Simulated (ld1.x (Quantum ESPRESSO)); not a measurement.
**Before and after: TM potential for Rn (Z = 86)**

Rn (Z = 86), norm-conserving Troullier–Martins (Kleinman–Bylander form), made with ld1.x (Quantum ESPRESSO) 7.5 (Wu–Cohen, scalar-relativistic). Core [Xe] 4f14, reference 5d10 6s2 6p4 (charge +2). Waves: 6s (bound): rc 1.60 bohr; 6p (bound): rc 1.85 bohr; 5d (bound): rc 1.30 bohr. Local part: the d channel. Core correction: none.

Change: wave 6s (bound): rc 1.60 bohr becomes 6s (bound): rc 1.06 bohr.

Cutoffs: the cutoffs (Ry, on a coarse ladder) from which the occupation-weighted sum of valence levels, in a spherical-Bessel basis at the reference potential, stays within 10 and 1 mRy of its value at 400 Ry; they do not see the model core or the augmentation charge, which bear on the density cutoff. Errors are all-electron minus pseudo energies relative to the spin-unpolarised reference configuration.

Q: What does the change do?

A: Both files keep a bound ghost (p, s); the number of tests that count goes from 7 to 6; of the 6 tests that both files solve, the error grows in 3 and shrinks in 2 by more than 15 % and 0.3 meV (median size 4.7 → 12.7 meV); the range in which the s phases agree widens (upper end 2.7 → at the end of the scan).

| quantity | base | changed |
| --- | --- | --- |
| cutoffs, loose and tight | 70 Ry, 120 Ry | not determined |
| bound ghosts | s, p | s, p |
| tests counted (converged, no solver errors) | 7 of 7 | 6 of 7 |
| error for 5d10 6s2 6p6, meV [ΔE -32.22 eV] | -1.9 | -4.2 |
| error for 5d10 6s2 6p5, meV [ΔE -20.44 eV] | +5.9 | +5.0 |
| error for 5d10 6s2 6p3, meV [ΔE 29.79 eV] | -19 | -20 |
| error for 5d10 6s2 6p2, meV [ΔE 69.50 eV] | -40 | -49 |
| error for 5d10 6s2 6p5.5, meV [ΔE -27.36 eV] | +3.5 | +1.9 |
| error for 5d10 6s1 6p6, meV [ΔE -5.43 eV] | -0.4 | -23 |
| s: phases at 1.99 bohr within 0.05 rad from the reference energy up to (Ry; the scan ends near 5) | 2.7 | to the end of the scan |
| p: phases at 1.99 bohr within 0.05 rad from the reference energy up to (Ry; the scan ends near 5) | to the end of the scan | to the end of the scan |
| d: phases at 1.99 bohr within 0.05 rad from the reference energy up to (Ry; the scan ends near 5) | 0.9 | 0.9 |

Changed file: Tests not counted: 5d9 6s2 6p6 (solver errors, printed error -256 eV). A true bound ghost makes a file unfit for plane-wave use even where its test errors are small: the radial tests pick states by their node count and pass the ghost by. Where a test does run into it, the solver fails or the error is huge.

Of two timed runs behind this, the shorter took 1.9 s of wall time and the longer 2.3 s, on one thread (processor not recorded).
